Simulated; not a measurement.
# Molecular dynamics of H$_{9}$NOSi$_{2}$

input.yaml

```yaml
crystal:
  periodic: [false, false, false]
  atoms:
    - { symbol: Si, position_ang: [-0.097832, -0.83412, -0.062761] }
    - { symbol: O, position_ang: [-1.34718, 0.249566, 0.921549] }
    - { symbol: H, position_ang: [-1.064744, -1.286232, -1.107967] }
    - { symbol: H, position_ang: [1.308307, -0.838763, -0.604876] }
    - { symbol: "N", position_ang: [0.186649, -1.834918, 1.343747] }
    - { symbol: H, position_ang: [-0.856273, 1.034771, 0.231843] }
    - { symbol: Si, position_ang: [0.383333, 1.692864, -1.153479] }
    - { symbol: H, position_ang: [-0.9586, 0.403166, 1.817147] }
    - { symbol: H, position_ang: [-0.579575, -2.212876, 1.902395] }
    - { symbol: H, position_ang: [0.982598, -2.471784, 1.324895] }
    - { symbol: H, position_ang: [1.781315, 2.016334, -0.68547] }
    - { symbol: H, position_ang: [0.543313, 1.053714, -2.511903] }
    - { symbol: H, position_ang: [-0.281113, 3.028282, -1.41502] }
magnetization:
  spin_polarized: true
basis:
  gaussian: { orbitals: "6-31G*" }
hamiltonian:
  xc: pbe
md:
  timestep: 0.5
  n_steps: 200
  ensemble: nve
  temperature: 100.0
  initial_velocities: maxwell_boltzmann
  seed: 3491
```

Command:

```bash
$ dft run input.yaml --threads 2 --pin off --max-ram 3072MiB --backend cpu --events-out ev --progress --plain --runs-dir out
```

It starts at the highest image of a converged band. Of that band: Neighbouring images differ by up to 2.1 eV, so the band resolves the path poorly. A vibrational analysis at the climbing image gives one clearly imaginary mode, 911i cm⁻¹: a first-order saddle point.

Output, in part (one step line in 7, the closing report, with atoms numbered from 0):

```
md step     0: t =     0.00 fs  T =   100.0 K  F+E_penalty+E_count = -19423.83343300 eV  E_kin = 0.142186 eV  conserved = -19423.69124700 eV  (30 SCF iters)
md step     7: t =     3.50 fs  T =    68.1 K  F+E_penalty+E_count = -19423.78737225 eV  E_kin = 0.096822 eV  conserved = -19423.69055008 eV  (26 SCF iters)
md step    14: t =     7.00 fs  T =    47.0 K  F+E_penalty+E_count = -19423.75711084 eV  E_kin = 0.066836 eV  conserved = -19423.69027461 eV  (26 SCF iters)
md step    21: t =    10.50 fs  T =    50.8 K  F+E_penalty+E_count = -19423.76300805 eV  E_kin = 0.072261 eV  conserved = -19423.69074717 eV  (34 SCF iters)
md step    28: t =    14.00 fs  T =    76.3 K  F+E_penalty+E_count = -19423.79956189 eV  E_kin = 0.108507 eV  conserved = -19423.69105450 eV  (33 SCF iters)
md step    35: t =    17.50 fs  T =    89.3 K  F+E_penalty+E_count = -19423.81746888 eV  E_kin = 0.126969 eV  conserved = -19423.69049964 eV  (34 SCF iters)
md step    42: t =    21.00 fs  T =   111.2 K  F+E_penalty+E_count = -19423.84846475 eV  E_kin = 0.158092 eV  conserved = -19423.69037254 eV  (33 SCF iters)
md step    49: t =    24.50 fs  T =   158.7 K  F+E_penalty+E_count = -19423.91683238 eV  E_kin = 0.225705 eV  conserved = -19423.69112716 eV  (33 SCF iters)
md step    56: t =    28.00 fs  T =   189.2 K  F+E_penalty+E_count = -19423.95991323 eV  E_kin = 0.268958 eV  conserved = -19423.69095566 eV  (34 SCF iters)
md step    63: t =    31.50 fs  T =   236.3 K  F+E_penalty+E_count = -19424.02636173 eV  E_kin = 0.336018 eV  conserved = -19423.69034324 eV  (26 SCF iters)
md step    70: t =    35.00 fs  T =   324.4 K  F+E_penalty+E_count = -19424.15185246 eV  E_kin = 0.461289 eV  conserved = -19423.69056322 eV  (33 SCF iters)
md step    77: t =    38.50 fs  T =   446.7 K  F+E_penalty+E_count = -19424.32630630 eV  E_kin = 0.635115 eV  conserved = -19423.69119100 eV  (33 SCF iters)
md step    84: t =    42.00 fs  T =   530.7 K  F+E_penalty+E_count = -19424.44524596 eV  E_kin = 0.754531 eV  conserved = -19423.69071498 eV  (32 SCF iters)
md step    91: t =    45.50 fs  T =   603.3 K  F+E_penalty+E_count = -19424.54817931 eV  E_kin = 0.857803 eV  conserved = -19423.69037604 eV  (31 SCF iters)
md step    98: t =    49.00 fs  T =   651.9 K  F+E_penalty+E_count = -19424.61773256 eV  E_kin = 0.926912 eV  conserved = -19423.69082038 eV  (33 SCF iters)
md step   105: t =    52.50 fs  T =   673.4 K  F+E_penalty+E_count = -19424.64871779 eV  E_kin = 0.957518 eV  conserved = -19423.69120018 eV  (31 SCF iters)
md step   112: t =    56.00 fs  T =   655.6 K  F+E_penalty+E_count = -19424.62281217 eV  E_kin = 0.932178 eV  conserved = -19423.69063375 eV  (32 SCF iters)
md step   119: t =    59.50 fs  T =   640.0 K  F+E_penalty+E_count = -19424.60028780 eV  E_kin = 0.909962 eV  conserved = -19423.69032594 eV  (32 SCF iters)
md step   126: t =    63.00 fs  T =   669.6 K  F+E_penalty+E_count = -19424.64323262 eV  E_kin = 0.952130 eV  conserved = -19423.69110223 eV  (33 SCF iters)
md step   133: t =    66.50 fs  T =   685.1 K  F+E_penalty+E_count = -19424.66519027 eV  E_kin = 0.974112 eV  conserved = -19423.69107787 eV  (31 SCF iters)
md step   140: t =    70.00 fs  T =   699.3 K  F+E_penalty+E_count = -19424.68477280 eV  E_kin = 0.994314 eV  conserved = -19423.69045895 eV  (26 SCF iters)
md step   147: t =    73.50 fs  T =   734.8 K  F+E_penalty+E_count = -19424.73536279 eV  E_kin = 1.044793 eV  conserved = -19423.69057022 eV  (31 SCF iters)
md step   154: t =    77.00 fs  T =   791.1 K  F+E_penalty+E_count = -19424.81602304 eV  E_kin = 1.124825 eV  conserved = -19423.69119823 eV  (31 SCF iters)
md step   161: t =    80.50 fs  T =   795.4 K  F+E_penalty+E_count = -19424.82165756 eV  E_kin = 1.130957 eV  conserved = -19423.69070010 eV  (31 SCF iters)
md step   168: t =    84.00 fs  T =   802.1 K  F+E_penalty+E_count = -19424.83094309 eV  E_kin = 1.140494 eV  conserved = -19423.69044945 eV  (32 SCF iters)
md step   175: t =    87.50 fs  T =   807.6 K  F+E_penalty+E_count = -19424.83918313 eV  E_kin = 1.148316 eV  conserved = -19423.69086757 eV  (31 SCF iters)
md step   182: t =    91.00 fs  T =   810.8 K  F+E_penalty+E_count = -19424.84367145 eV  E_kin = 1.152795 eV  conserved = -19423.69087632 eV  (32 SCF iters)
md step   189: t =    94.50 fs  T =   817.5 K  F+E_penalty+E_count = -19424.85279601 eV  E_kin = 1.162362 eV  conserved = -19423.69043416 eV  (31 SCF iters)
md step   196: t =    98.00 fs  T =   826.9 K  F+E_penalty+E_count = -19424.86638540 eV  E_kin = 1.175710 eV  conserved = -19423.69067533 eV  (31 SCF iters)
md step   200: t =   100.00 fs  T =   833.3 K  F+E_penalty+E_count = -19424.87544704 eV  E_kin = 1.184769 eV  conserved = -19423.69067765 eV  (30 SCF iters)
Total energy: -19424.87548679 eV, -713.8510074860 hartree
Atom 0 at     0.315045    -1.039178    -0.680851 Å, force     0.307705     1.265277     0.213967 eV/Å
Atom 1 at    -2.229353     0.426174     1.821700 Å, force     0.499455    -0.450579    -0.110147 eV/Å
Atom 2 at    -0.829526    -1.752024    -1.346996 Å, force    -0.028037     0.164965     0.139811 eV/Å
Atom 3 at     1.589934    -1.691572    -1.155508 Å, force    -0.037381     0.027045    -0.086330 eV/Å
Atom 4 at     0.192484    -1.040652     1.085802 Å, force    -0.393610    -1.172342     1.110150 eV/Å
Atom 5 at    -2.467471     1.362114     1.823451 Å, force    -0.145677     0.515905    -0.022836 eV/Å
Atom 6 at     0.519795     1.380347    -0.982452 Å, force     0.304986    -0.379224    -1.069562 eV/Å
Atom 7 at    -1.250590     0.430289     1.661935 Å, force    -0.274136    -0.210477     0.085394 eV/Å
Atom 8 at    -0.553812    -1.684566     1.456696 Å, force     0.808446     0.617643    -0.243929 eV/Å
Atom 9 at     1.073299    -1.219635     1.622358 Å, force    -0.746812     0.134786    -0.529634 eV/Å
Atom 10 at     1.839052     1.860982    -0.393706 Å, force    -0.245585    -0.220772    -0.014667 eV/Å
Atom 11 at     0.617358     1.660375    -2.488071 Å, force     0.015843     0.050319     0.401105 eV/Å
Atom 12 at    -0.527952     2.341265    -0.475842 Å, force    -0.065197    -0.342547     0.126678 eV/Å
Dipole moment:     0.284822    -0.166179     0.119080 e Å
```

All steps were run. The conserved energy stayed within 0.083 meV per atom of its start (net change 0.044 meV per atom), so the integration is sound. The kinetic energy rose, since the run started high on the potential surface and went downhill. It ends in pieces (H2O + H7NSi2), so much of that is their flight and rotation, not heat. A run of 0.1 ps of so small a system gives no equilibrium averages. The orbitals stay closed-shell, which can raise the energy where a bond breaks towards radicals; this wasn't checked here.

Between its relaxed ends the band would form Si1–Si7, O2–H6 and break Si1–O2, H6–Si7. These pairs go: Si1–Si7 2.79 → 2.45 Å, O2–H6 1.15 → 0.97 Å, Si1–O2 1.92 → 3.86 Å, H6–Si7 1.97 → 4.10 Å. In the last frame they stand as after the step (other bonds may differ from the relaxed reactants and products). It ends as H2O + H7NSi2. Pairs count as bonded within 1.25 times the sum of covalent radii (0.12 Å more for H–H).

Last frame:

```xyz
13
Properties=species:S:1:pos:R:3
Si 0.315 -1.039 -0.681
O -2.229 0.426 1.822
H -0.830 -1.752 -1.347
H 1.590 -1.692 -1.155
N 0.193 -1.041 1.086
H -2.467 1.362 1.823
Si 0.520 1.380 -0.983
H -1.251 0.430 1.662
H -0.554 -1.685 1.457
H 1.073 -1.220 1.622
H 1.839 1.861 -0.394
H 0.617 1.660 -2.488
H -0.528 2.341 -0.476
```

Run time: 6 min on 2 threads of AMD EPYC 9R14 (Zen 4), with other jobs on the host, peak memory 0.19 GiB.
